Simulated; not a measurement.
Rn3+, 83 electrons, occupied as [Hg] 6p3. All-electron calculation, scalar-relativistic Kohn-Sham, Slater X-alpha with alpha = 0.667, spin-polarised, spherical densities, point nucleus; open shells are filled with parallel spins first (spin-orbit coupling, left out, can overturn this in heavy ions). Program: a radial shooting solver on a logarithmic mesh with Libxc functionals.

Normalised radial functions P(r) = r R(r), r in bohr:

r,5p up,5d down
0.0005829,0.0016,0.0000
0.0007837,0.0025,0.0000
0.001054,0.0041,0.0000
0.001428,0.0067,0.0000
0.00192,0.0109,0.0001
0.002581,0.0175,0.0002
0.00347,0.0279,0.0004
0.004666,0.0443,0.0010
0.006323,0.0702,0.0022
0.008502,0.1075,0.0047
0.01143,0.1594,0.0100
0.01537,0.2254,0.0209
0.02066,0.2970,0.0421
0.028,0.3516,0.0823
0.03765,0.3419,0.1480
0.05062,0.2168,0.2427
0.06805,-0.0443,0.3486
0.09223,-0.3648,0.4093
0.124,-0.4965,0.3255
0.1667,-0.2188,0.0353
0.2241,0.3739,-0.3695
0.3013,0.7238,-0.5925
0.4084,0.2917,-0.3325
0.5491,-0.6451,0.3278
0.7382,-1.2525,0.9430
0.9925,-1.1021,1.1031
1.334,-0.5713,0.8170
1.808,-0.1700,0.3958
2.431,-0.0285,0.1260
3.269,-0.0022,0.0238
4.395,-0.0001,0.0023
5.909,0.0000,0.0001

5p up: eigenvalue -157.41 eV, 3 radial nodes at r = 0.0652, 0.187, 0.450 bohr, <r> = 0.871 bohr, 90 % of the charge inside 1.25 bohr. 5d down: eigenvalue -75.313 eV, 2 radial nodes at r = 0.171, 0.480 bohr, <r> = 1.07 bohr, 90 % of the charge inside 1.57 bohr.

Timing: the calculation behind this took 0.42 s of wall time on one thread (processor not recorded).
